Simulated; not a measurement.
Program: an electronic-structure code. Geometries: PBE0-D4/def2-TZVP. ΔE: electronic, gas phase. CBS: MP2 limit from def2 TZ/QZ plus the TZ coupled-cluster correction, frozen cores. This one scheme is used for every species. Functionals use def2-TZVPP. B3LYP here is the variant with VWN-RPA as its local correlation; programs differ in this. For Br, Ge outer-core shells are correlated without core-valence functions, which leaves a few kJ/mol of doubt a bond. Scalar relativity is left out up to krypton.

Consider the substitution at a C–B bond: `B[CH](C)[GeH3]` + HBr → `C[CH]([GeH3])Br` + BH₃.

```
         level  ΔE (kJ/mol)
      B3LYP-D4         75.6
CCSD/CBS(def2)         73.5
```

(1) What does CCSD(T)/CBS give? (Best estimate.)

Largest T1 diagnostic among the species: 0.011.

## Answers

(1) The calculation gave: +75.0 kJ/mol. The listed levels differ from it by 0.6, -1.5 kJ/mol.

In def2-TZVPP, CCSD(T) changes the Hartree–Fock value by +19.1 kJ/mol (the triples alone add +1.5 kJ/mol) and MP2 changes it by +17.5 kJ/mol.

CCSD(T)/CBS has its own doubt, a few kJ/mol and more with outer-core shells, so smaller differences from it don't rank the levels.

Wall-clock times of runs on species here: PBE0-D4/def2-TZVP relaxation (4 runs), 2 to 43 s each. They ran on 2 to 4 threads of AMD EPYC 7R13 or Arm Neoverse V1 (where recorded), plus one NVIDIA H100 GPU for one of the runs. Some shared hosts and GPUs; development build.
